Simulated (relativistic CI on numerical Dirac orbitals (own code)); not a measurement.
# Pu4+: 6s photoemission

Computed with this model: Dirac-Coulomb-Breit CI, separate exchange-only KLI orbitals for each configuration, model QED, multiplet model of photoemission in the sudden approximation, unscaled Slater integrals; configurations [Rn] 5f4 → [Xe] 4f14 5d10 5f4 6s 6p6; 300 K; Lorentzian 1.4 eV and Gaussian 0.6 eV FWHM. Energies are those of the free ion, without screening or charge transfer. The energies are binding energies and can lie tens of eV above those of solids. Without intra-shell correlation the exchange splitting of an s hole comes out too large, often by half or more. S is read from ⟨S²⟩ = S(S + 1).

Computed curve for free ion, scaled to 100 at the maximum (points under 2 are left out and the grid is thinned):

```
Energy (eV)  Intensity
       91.4        2.1
       91.8        2.4
       92.2        2.8
       92.6        3.2
       92.8        3.5
       93.2        4.2
       93.6        5.2
       94.0        6.5
       94.4        8.5
       94.8       11.5
       95.2       16.4
       95.6       25.0
       95.8       31.8
       96.2       53.1
       96.6       82.9
       97.0      100.0
       97.4       85.5
       97.8       57.2
       98.2       36.2
       98.6       25.4
       98.8       22.7
       99.2       20.7
       99.6       22.5
      100.0       28.0
      100.4       37.2
      100.8       47.3
      101.2       52.9
      101.6       47.2
      101.8       40.2
      102.2       25.8
      102.6       16.4
      103.0       11.2
      103.4        8.2
      103.8        6.1
      104.2        4.7
      104.6        3.8
      104.8        3.4
      105.2        2.8
      105.6        2.4
      106.0        2.1
```

The ground state has S = 1.89, and the centroid lies at 98.54 eV.
